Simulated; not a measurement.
Question: Coherent X-ray form factor from a spherical all-electron density. All-electron calculation, scalar-relativistic Kohn-Sham, r2SCAN, spin-polarised, spherical densities, finite nucleus; meta-GGA in the generalised Kohn-Sham scheme; Fermi nuclear charge, rms radius of each element as measured or else 0.836 A^(1/3) + 0.57 fm. Program: a radial shooting solver on a logarithmic mesh with Libxc functionals.

sin(theta)/lambda (1/angstrom)  f0 (electrons)
0.05                                    90.631
0.1                                     87.149
0.15                                    82.705
0.2                                     78.067
0.25                                    73.574
0.3                                     69.375
0.4                                     62.049
0.5                                     55.977
0.6                                     50.793
0.8                                     42.334
1                                       35.882
1.25                                    29.678
1.5                                     24.733
2                                       17.894

The species is in the configuration that NIST lists as its ground one. Which atom or ion scatters so?

Answer: The neptunium ion Np+, [Rn] 5f4 6d1 7s1. Extrapolating in s^2 from the first two rows gives f0(0) = 91.8, near the electron count 92; among species with that count, the fall with angle is slower the higher Z, and the table is that of Z = 93; from so few rows the species is fixed only to a neighbour or two.

Cost: the calculation behind this needed 0.3 s (wall time) on one thread (processor not recorded).
